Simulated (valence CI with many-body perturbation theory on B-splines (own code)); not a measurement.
Values are calculated unless marked as measured or tabulated.
## Ladder of approximations for Pu¹¹⁺

Method: valence CI with perturbative core correlation (CI+MBPT): five valence electrons over a frozen Dirac-Fock core [Xe] 4f14 5d10, a basis of 7 s, 7 p, 7 d, 7 f, 4 g, 2 h functions for each j, with the one-electron correlation potential Σ1, the two-electron term Σ2, the three-electron term Σ3, Breit, model QED; selected CI, second order for the rest, scaled by the run's own slope (own B-spline code, finite nucleus).

No measured spectrum was set against this ion. As an estimate, terms of the open shell hold to a few per cent of their energy, and close levels can change places; configurations with another count of f electrons can be misplaced by thousands of cm⁻¹. Core correlation moves these levels by up to 16000 cm⁻¹, and in measured spectra 5 to 20 % of such shifts remained as error; rates that hang on mixing are uncertain with them. Among the levels kept, up to 710 cm⁻¹ of a level comes from second order outside the variational space, and about a tenth of that is noise between levels of different J, which matters for small intervals. Only levels of the ground parity were solved; by the run's estimate the other parity begins above the list, which can be wrong where configurations are misplaced.

Each rung adds one term. CI alone is the Dirac-Coulomb CI over the frozen core; QED comes last and gives the full result, which names the levels. Energies are above (5f5/2 6s^2 6p1/2^2) J=5/2 on the same rung, in cm⁻¹. A blank means that the level has no clear partner on that rung.

Levels are named by their leading jj configuration (3d3/2^4 stands for four electrons in 3d with j = 3/2), which in mixed levels can hold well under half, so a name can repeat and another be missing. Letters in brackets count levels of one name in rising energy.

| Level | CI alone | + Σ1 | + Σ2 | + Σ3 | + Breit | Full |
| --- | --- | --- | --- | --- | --- | --- |
| (6s^2 6p1/2^2 6p3/2) J=3/2 | -8386 | -7239 | 6699 | 7605 | 9205 | 9729 |
| (5f7/2 6s^2 6p1/2^2) J=7/2 | 15136 | 16013 | 16366 | 16082 | 15697 | 15746 |
| (5f5/2 6s^2 6p1/2 6p3/2) J=7/2 [a] | 110272 | 112926 | 113280 | 114679 | 113048 | 112996 |
| (5f5/2^2 6s^2 6p1/2) J=9/2 |  |  | 116437 | 117142 | 114562 | 114181 |
| (5f5/2 6s^2 6p1/2 6p3/2) J=5/2 [a] | 105631 | 108810 | 114226 | 115590 | 114386 | 114485 |
| (5f5/2 6s^2 6p1/2 6p3/2) J=3/2 [a] |  |  | 117639 | 119325 | 118359 | 118513 |
| (5f5/2^2 6s^2 6p1/2) J=5/2 |  |  | 124874 | 125950 | 123970 | 123761 |
| (5f5/2 6s^2 6p1/2 6p3/2) J=3/2 [b] |  |  | 126299 | 126858 | 125391 | 125376 |
| (5f5/2 6s^2 6p1/2 6p3/2) J=7/2 [b] |  |  | 127878 | 128379 | 126519 | 126446 |
| (5f5/2 6s^2 6p1/2 6p3/2) J=9/2 |  |  | 128919 | 129414 | 127492 | 127429 |
| (5f5/2 5f7/2 6s^2 6p1/2) J=9/2 [a] |  |  | 133418 | 134051 | 131305 | 131006 |
| (5f5/2 6s^2 6p1/2 6p3/2) J=5/2 [b] |  |  | 132371 | 133037 | 131236 | 131174 |
| (5f7/2 6s^2 6p1/2 6p3/2) J=5/2 [a] |  |  | 132857 | 133792 | 131616 | 131535 |
| (5f5/2 5f7/2 6s^2 6p1/2) J=11/2 [a] | 146567 | 148954 | 135374 | 135345 | 132258 | 131895 |
| (5f7/2 6s^2 6p1/2 6p3/2) J=7/2 [a] |  |  | 133573 | 134603 | 132204 | 132067 |
| (6s^2 6p1/2 6p3/2^2) J=3/2 |  |  | 132458 | 133213 | 131946 | 132073 |
| (5f7/2 6s^2 6p1/2 6p3/2) J=9/2 |  |  | 135447 | 135613 | 133692 | 133756 |
| (5f5/2 6s^2 6p1/2 6p3/2) J=1/2 | 125776 | 129193 | 133479 | 134910 | 133725 | 133796 |
| (5f7/2 6s^2 6p1/2 6p3/2) J=7/2 [b] |  |  | 138230 | 138634 | 136521 | 136429 |

Task: How does the ionisation energy move along the ladder, and which term matters most?

Result: CI alone 168.56, + Σ1 170.43, + Σ2 170.81, + Σ3 170.81, + Breit 170.93, + QED 170.98 eV. The largest step is Σ1, 1.88 eV. NIST lists 179 ± 9 eV (theoretical).

Run time: the run behind this took 14 min on one thread of Intel Xeon at 2.3 GHz. The host was shared with other jobs.
